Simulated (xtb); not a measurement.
Input for xtb:
```
$ xtb mol.xyz --gfn 2 --chrg 1 --uhf 3 --json

# file mol.xyz
8

O      1.24100000    -0.78730000     0.34200000
C      0.60540000     0.29700000    -0.04900000
O      1.08720000     1.34450000    -0.34540000
C     -0.93040000     0.01890000    -0.07510000
F     -1.37440000    -0.33420000     1.13520000
F     -1.61140000     1.09280000    -0.46180000
F     -1.22270000    -0.97700000    -0.91730000
H      2.20530000    -0.65460000     0.37150000
```

The run holds the trifluoroacetic acid cation in a quartet, an excited state (the ground state is a doublet), at a fixed geometry and with some levels fractionally occupied.

**Question.** What does this run give for the partial charges in atom order, total energy?

**Answer.** 
```yaml
partial_charges_in_atom_order: O1 -0.14, C2 0.24, O3 -0.02, C4 0.50, F5 -0.01, F6 -0.01, F7 -0.01, H8 0.46
total_energy: -26.2531 Eh
```
